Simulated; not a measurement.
Pr IV, configuration [Xe] 4f2 (the NIST ground configuration). All-electron calculation, scalar-relativistic Kohn-Sham, SCAN, spin-polarised, spherical densities, finite nucleus; open shells are filled with parallel spins first (spin-orbit coupling, left out, can overturn this in heavy ions); meta-GGA in the generalised Kohn-Sham scheme; Fermi nuclear charge, rms radius 4.8919 fm. Program: a radial shooting solver on a logarithmic mesh with Libxc functionals.

Normalised radial functions P(r) = r R(r), r in bohr:

| r | 4d up | 5s down | 5p down |
|---|---|---|---|
| 0.002014 | 0.0000 | 0.0629 | 0.0025 |
| 0.002326 | 0.0001 | 0.0701 | 0.0032 |
| 0.002687 | 0.0001 | 0.0780 | 0.0041 |
| 0.003103 | 0.0001 | 0.0864 | 0.0052 |
| 0.003583 | 0.0002 | 0.0952 | 0.0067 |
| 0.004138 | 0.0003 | 0.1044 | 0.0086 |
| 0.004779 | 0.0004 | 0.1137 | 0.0110 |
| 0.005519 | 0.0007 | 0.1229 | 0.0140 |
| 0.006374 | 0.0010 | 0.1316 | 0.0178 |
| 0.007361 | 0.0014 | 0.1393 | 0.0226 |
| 0.008502 | 0.0021 | 0.1455 | 0.0286 |
| 0.009818 | 0.0031 | 0.1494 | 0.0361 |
| 0.01134 | 0.0046 | 0.1500 | 0.0451 |
| 0.0131 | 0.0068 | 0.1465 | 0.0561 |
| 0.01512 | 0.0100 | 0.1376 | 0.0693 |
| 0.01747 | 0.0145 | 0.1224 | 0.0847 |
| 0.02017 | 0.0211 | 0.0997 | 0.1023 |
| 0.0233 | 0.0303 | 0.0690 | 0.1219 |
| 0.0269 | 0.0432 | 0.0300 | 0.1431 |
| 0.03107 | 0.0610 | -0.0166 | 0.1646 |
| 0.03588 | 0.0852 | -0.0686 | 0.1848 |
| 0.04144 | 0.1175 | -0.1228 | 0.2013 |
| 0.04786 | 0.1597 | -0.1741 | 0.2111 |
| 0.05527 | 0.2134 | -0.2155 | 0.2105 |
| 0.06383 | 0.2794 | -0.2388 | 0.1955 |
| 0.07372 | 0.3575 | -0.2359 | 0.1626 |
| 0.08514 | 0.4455 | -0.2002 | 0.1094 |
| 0.09832 | 0.5382 | -0.1288 | 0.0365 |
| 0.1136 | 0.6274 | -0.0248 | -0.0522 |
| 0.1311 | 0.6993 | 0.0989 | -0.1468 |
| 0.1514 | 0.7374 | 0.2216 | -0.2329 |
| 0.1749 | 0.7232 | 0.3161 | -0.2926 |
| 0.202 | 0.6402 | 0.3530 | -0.3073 |
| 0.2333 | 0.4767 | 0.3100 | -0.2626 |
| 0.2694 | 0.2316 | 0.1812 | -0.1550 |
| 0.3111 | -0.0816 | -0.0159 | 0.0044 |
| 0.3593 | -0.4329 | -0.2397 | 0.1879 |
| 0.415 | -0.7768 | -0.4290 | 0.3528 |
| 0.4793 | -1.0638 | -0.5226 | 0.4536 |
| 0.5535 | -1.2512 | -0.4784 | 0.4540 |
| 0.6392 | -1.3100 | -0.2896 | 0.3384 |
| 0.7382 | -1.2421 | 0.0097 | 0.1205 |
| 0.8526 | -1.0745 | 0.3561 | -0.1624 |
| 0.9846 | -0.8520 | 0.6734 | -0.4555 |
| 1.137 | -0.6184 | 0.8904 | -0.6989 |
| 1.313 | -0.4091 | 0.9757 | -0.8536 |
| 1.517 | -0.2419 | 0.9339 | -0.9025 |
| 1.752 | -0.1307 | 0.7915 | -0.8465 |
| 2.023 | -0.0629 | 0.5972 | -0.7128 |
| 2.336 | -0.0263 | 0.4010 | -0.5390 |
| 2.698 | -0.0092 | 0.2370 | -0.3637 |
| 3.116 | -0.0027 | 0.1214 | -0.2172 |
| 3.598 | -0.0006 | 0.0529 | -0.1133 |
| 4.156 | -0.0001 | 0.0192 | -0.0509 |
| 4.799 | 0.0000 | 0.0057 | -0.0194 |
| 5.543 | 0.0000 | 0.0014 | -0.0061 |
| 6.401 | 0.0000 | 0.0003 | -0.0015 |
| 7.393 | 0.0000 | 0.0000 | -0.0003 |

4d up: eigenvalue -143.34 eV, 1 radial node at r = 0.300 bohr, <r> = 0.724 bohr, 90 % of the charge inside 1.09 bohr. 5s down: eigenvalue -66.137 eV, 4 radial nodes at r = 0.0296, 0.117, 0.308, 0.735 bohr, <r> = 1.48 bohr, 90 % of the charge inside 2.12 bohr. 5p down: eigenvalue -47.164 eV, 3 radial nodes at r = 0.105, 0.310, 0.787 bohr, <r> = 1.68 bohr, 90 % of the charge inside 2.43 bohr.

Empty levels of this run are not shown, since the potential may be unsettled where no density lies.

Run time: the run behind this took 0.36 s (wall time) on one thread of Arm Neoverse N1. The host was shared with other jobs.
